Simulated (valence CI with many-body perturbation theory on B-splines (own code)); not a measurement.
Results of a calculation; reference values are marked as such.
**Sensitivity of CI+MBPT for Sg42+**

Method: valence CI with perturbative core correlation (CI+MBPT): four valence electrons over a frozen Dirac-Fock core [Kr] 4d10 4f14, a basis of 6 s, 6 p, 5 d, 3 f, 1 g functions for each j, with the one-electron correlation potential Σ1 (screened to all orders), the two-electron term Σ2, the three-electron term Σ3, Breit, model QED; selected single and double excitations, second order for the rest, scaled by the run's own slope (own B-spline code, finite nucleus).

No measured spectrum was set against this ion. As an estimate, large intervals hold to a few tenths of a per cent, small ones and those within an open d or f shell to about a per cent. The list stops below the first excitations out of the core. The start configuration was taken from a lighter ion of the sequence.

The reference run has the lowest level (5s^2 5p1/2^2) J=0 and an ionisation energy of 1810.05 eV. Its largest variational space holds 6124 state functions.

Levels are named by their leading jj configuration (3d3/2^4 stands for four electrons in 3d with j = 3/2), which in mixed levels can hold well under half, so a name can repeat and another be missing.

Changed runs:
A. scale of Σ1 1 → 0; scale of Σ2 1 → 0; three-electron term on → off
B. size limit of the variational space 10000 → 6000; cutoff of virtual states (hartree) 22472 → 7080
C. correlating orbitals by l 3 3 3 2 1 → 4 4 0 0 0; orbitals per symmetry with explicit Σ2 and valence Breit (the others get mean screening factors) 5 → 4
D. highest l in the core sums 6 → 1 (bad on purpose)

Excitation energies of the reference run in cm⁻¹, and shifts in cm⁻¹:

```tsv
Level	Reference	A	B	C	D
(5s^2 5p1/2 5p3/2) J=1	1463370	-13265	-37	-352	-10586
(5s^2 5p1/2 5p3/2) J=2	1489730	-12422	-37	+4.8	-10086
(5s 5p1/2^2 5p3/2) J=2	2254010	-14651	-16	-199	-11139
(5s 5p1/2^2 5p3/2) J=1	2342170	-6419	-17	+237	-3603
Ionisation energy (eV)	1810.05	-4.51	-0.0095	-0.09	-4.17
```

Time and hardware: 5 timed runs behind this needed 18 to 66 s of wall time each (median 60 s), on one thread of Arm Neoverse V2. The hosts were shared with other jobs, which can slow a run.
